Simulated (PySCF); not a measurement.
Two-component Hartree-Fock for Md⁸⁸⁺ (mendelevium, charge +88)

Start: [Ne] 3s2 3p1; 3p1/2 filled at m_j = +1/2. Calculated with PySCF 2.14 in an even-tempered Gaussian basis (17 s from 40 bohr⁻², ratio 2.4; 15 p from 52 bohr⁻², ratio 2.4; 4 d from 170 bohr⁻², ratio 2.6; 4 f from 250 bohr⁻², ratio 2.6): generalised Hartree-Fock with the X2C-1e Hamiltonian and a Gaussian nucleus; one run each with spin-orbit coupling (SO) switched off, then screened by Boettger's factors.

```
spinor shell  electrons  ε, spin-free (eV)  ε, screened SO (eV)  weight of nominal j (screened SO)  rms radius, screened SO (bohr)
       1s1/2          2          -155845.9            -155697.8                              1.000                          0.0131
       2s1/2          2           -37454.1             -37404.4                              1.000                          0.0527
       2p1/2          2           -31823.1             -36566.1                              1.000                          0.0437
       2p3/2          4           -31823.1             -30260.0                              1.000                          0.0540
       3s1/2          2           -15078.0             -15062.7                              1.000                           0.128
       3p1/2          1           -13515.3             -14807.0                              1.000                           0.120
```

```tsv
quantity	spin-free	screened SO
E (hartree)	-24185.76228	-24360.79717
M_J	1/2	1/2
⟨J²⟩	1.108	0.750
⟨L²⟩	2.000	2.114
⟨S²⟩	0.750	0.863
```

Each row is a mean over spinors that exchange with the open shell spreads, by up to 38.924 eV (2p1/2).

Breit and QED terms are absent; they matter most for the inner s and p1/2 levels.

Densities and radii are taken from the X2C orbitals without a picture-change correction, which distorts them close to the nucleus.

Without spin-orbit coupling the j labels of p, d and f shells carry no meaning; the spin-free column gives the mean over the occupied spinors of each nl shell, and its ⟨J²⟩ belongs to a mixture of degenerate components.
